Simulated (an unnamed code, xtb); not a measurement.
One start relaxed at several levels (xtb for GFN2-xTB, else the unnamed code in def2-TZVP; correlated levels with the program's default frozen cores; the unnamed code runs restricted): [HOSi]+ (intended: bonds O1–Si2, Si2–H3), positions of O1 and Si2 exchanged.

```xyz
3

O     -0.0003    -0.0079     0.0074
Si    -0.0260     1.0911    -0.9855
H      0.0263    -1.0832     0.9782
```
Charge +1, spin multiplicity 1.

Bonds are judged by distance (1.2 times the sum of covalent radii, 1.32 for bridging hydrogen, 1.5 where pieces are held stiffly; atoms across a flat four-ring of two O, N, S or halogen bridges, and doubly bridged s-block atoms, are not joined).

```tsv
level	first stationary point	lowering from it (kcal/mol)	final structure	point group	O–Si bonds (Å)	O–H bonds (Å)	lowest mode (cm⁻¹)	rough cost (core-s, shared machine)
GFN2-xTB	minimum	0.0	lost Si–H; formed O–H (bonds: 1 H–O, 1 O–Si)	C∞v	1.529	0.969	497	-
HF	minimum	0.0	lost Si–H; formed O–H (bonds: 1 H–O, 1 O–Si)	C∞v	1.518	0.946	400	10
r2SCAN0	minimum	0.0	lost Si–H; formed O–H (bonds: 1 H–O, 1 O–Si)	C∞v	1.531	0.960	414	40
MP2	minimum	0.0	lost Si–H; formed O–H (bonds: 1 H–O, 1 O–Si)	C∞v	1.543	0.969	407	40
CCSD(T)	minimum	0.0	lost Si–H; formed O–H (bonds: 1 H–O, 1 O–Si)	C∞v	(withheld)	(withheld)	(withheld)	200
```

Task: Estimate the withheld CCSD(T) entries.

Result: 
- CCSD(T), O–Si bonds (Å): 1.542
- CCSD(T), O–H bonds (Å): 0.967
- CCSD(T), lowest mode (cm⁻¹): 393

GFN2-xTB: The intended structure (bonds O1–Si2, Si2–H3) lies 8.48 kcal/mol higher at this level.
HF: The intended structure (bonds O1–Si2, Si2–H3) lies 77.8 kcal/mol higher at this level.
r2SCAN0: The intended structure (bonds O1–Si2, Si2–H3) lies 67.2 kcal/mol higher at this level.
MP2: The intended structure (bonds O1–Si2, Si2–H3) lies 59.1 kcal/mol higher at this level.
CCSD(T): The intended structure (bonds O1–Si2, Si2–H3) lies 63.8 kcal/mol higher at this level.
